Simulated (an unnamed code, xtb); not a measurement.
Breaking the Ge1–H3 bond in ClGeH3 (SMILES [Cl][GeH3]) (multiplicity 1 held, fragments rigid). Energies count from the point at 1.533 Å.
Geometry at that point (charge 0, multiplicity 1):
```xyz
5

Ge    -0.6844     0.0316     0.0036
Cl     1.4882    -0.0688    -0.0077
H     -1.0696     1.4667    -0.3737
H     -1.1432    -0.3267     1.4217
H     -1.1862    -0.9829    -1.0303
```

```tsv
level	energy at R = 4.906 Å (kcal/mol)	cost
GFN2-xTB	92.61	-
R-HF/def2-SVP	172.05	-
U-HF/def2-SVP	69.75	-
R-MP2/def2-SVP	112.59	-
U-SCS-MP2/def2-SVP	85.15	-
U-CCSD/def2-SVP	85.36	-
R-CCSD(T)/def2-SVP	78.12	-
U-CCSD(T)/def2-SVP	85.35	-
R-CCSDT/def2-SVP	86.03	-
R-CCSDT(Q)/def2-SVP	85.05	-
CASSCF(2,2)/def2-SVP	79.49	-
FIC-NEVPT4(SD) on CASSCF(2,2)/def2-SVP	85.25	×1
FIC-MRCISD on CASSCF(2,2)/def2-SVP	85.18	-
FIC-MRCISD+Q on CASSCF(2,2)/def2-SVP	85.67	×1
```

The rows run from 69.75 (U-HF/def2-SVP) to 172.05 kcal/mol (R-HF/def2-SVP). In def2-SVP the value moves R-HF 172.05, R-MP2 112.59, R-CCSD(T) 78.12, a shift of -93.93 from R-HF to R-CCSD(T). The R-CCSD(T) value is a failure of the method and not the bond's true energy: on a closed-shell reference the perturbative triples overshoot at so long a bond and pull it below U-CCSD(T) (85.35) and FIC-MRCISD+Q (85.67).

R- and RO- levels are restricted; in cc, def2 and unpolarised 6-31G sets they are followed outwards from rest. U- levels take the lowest unrestricted solution at each point, which mixes spins at long bonds. Active spaces are followed from a long bond inwards. Curves can end on different states.

Frozen-core correlation. Filled d and f shells under p-block atoms count as core.

Doubts at one or more of the structures used: a restricted determinant that unrestricted orbitals would lower (R-HF/def2-SVP, R-MP2/def2-SVP, R-CCSD(T)/def2-SVP, R-CCSDT/def2-SVP, R-CCSDT(Q)/def2-SVP); a spin-contaminated determinant (U-HF/def2-SVP, U-SCS-MP2/def2-SVP, U-CCSD/def2-SVP, U-CCSD(T)/def2-SVP); other coupled-cluster roots lie near (R-CCSD(T)/def2-SVP, R-CCSDT/def2-SVP, R-CCSDT(Q)/def2-SVP); T1 above 0.05 (R-CCSD(T)/def2-SVP, R-CCSDT/def2-SVP, R-CCSDT(Q)/def2-SVP).

Programs: the unnamed code with Gaussian orbitals; xtb for the GFN methods. Each number belongs to the level named beside it. The GFN methods have no spin term and hold the electronic entropy of 300 K.

Costs are rough ratios of core time to FIC-MRCISD+Q on CASSCF(2,2)/def2-SVP (about 3.0 s over the structures, on one shared machine); a dash marks a level with no comparable run of its own.
